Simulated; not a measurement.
No4+, configuration [Hg] 5f14 6p4 (not the ground configuration).

Method: non-relativistic Kohn-Sham, PBE, spin-polarised, spherical densities, point nucleus; open shells are filled with parallel spins first (spin-orbit coupling, left out, can overturn this in heavy ions); relativity is left out, which matters for an element this heavy; computed with a radial shooting solver on a logarithmic mesh with Libxc functionals.

Energy parts (hartree):
part                       energy
total                 -32790.4135
kinetic                32784.5393
electron-nucleus      -77694.4851
Hartree                12635.1387
exchange-correlation    -515.6065

Orbitals (lengths in bohr, moments of r in powers of bohr):
| orbital | occ. | eigenvalue (hartree) | <1/r> |
|---|---|---|---|
| 1s up | 1 | -4575.316 | 101.4 |
| 1s down | 1 | -4575.313 | 101.4 |
| 2s up | 1 | -811.2072 | 24.16 |
| 2s down | 1 | -811.2058 | 24.16 |
| 2p up | 3 | -787.6579 | 24.21 |
| 2p down | 3 | -787.6553 | 24.21 |
| 3s up | 1 | -212.1684 | 9.603 |
| 3s down | 1 | -212.1674 | 9.603 |
| 3p up | 3 | -200.3751 | 9.575 |
| 3p down | 3 | -200.3736 | 9.575 |
| 3d up | 5 | -178.3355 | 9.540 |
| 3d down | 5 | -178.3338 | 9.540 |
| 4s up | 1 | -57.18983 | 4.442 |
| 4s down | 1 | -57.18700 | 4.442 |
| 4p up | 3 | -51.54100 | 4.372 |
| 4p down | 3 | -51.53794 | 4.372 |
| 4d up | 5 | -40.95284 | 4.237 |
| 4d down | 5 | -40.94978 | 4.237 |
| 4f up | 7 | -26.11604 | 4.036 |
| 4f down | 7 | -26.11337 | 4.036 |
| 5s up | 1 | -13.53648 | 2.124 |
| 5s down | 1 | -13.53148 | 2.124 |
| 5p up | 3 | -11.20664 | 2.035 |
| 5p down | 3 | -11.20135 | 2.036 |
| 5d up | 5 | -7.05365 | 1.837 |
| 5d down | 5 | -7.04636 | 1.839 |
| 5f up | 7 | -2.09996 | 1.379 |
| 5f down | 7 | -2.07772 | 1.389 |
| 6s up | 1 | -2.96879 | 0.8901 |
| 6s down | 1 | -2.90792 | 0.8929 |
| 6p up | 3 | -2.31063 | 0.7991 |
| 6p down | 1 | -2.24797 | 0.7991 |
| 6d up | 0 | -1.33634 | 0.6039 |
| 6d down | 0 | -1.28268 | 0.5947 |
| 7s up | 0 | -1.08738 | 0.4112 |
| 7s down | 0 | -1.06360 | 0.4072 |

The highest occupied level is 5f down at -56.538 eV. The density falls to 0.001 e/bohr^3 at r = 3.18 bohr. Virial ratio -V/T = 2.00018. The spin density at the nucleus is -1.365 e/bohr^3 (1s -0.278, 2s 0.046, 3s 0.086, 4s 0.011, 5s 0.164, 6s -1.394). The electron density at the nucleus is 7.686e+05 e/bohr^3.

Time and hardware: the run behind this took 0.37 s of wall time on one thread (processor not recorded).
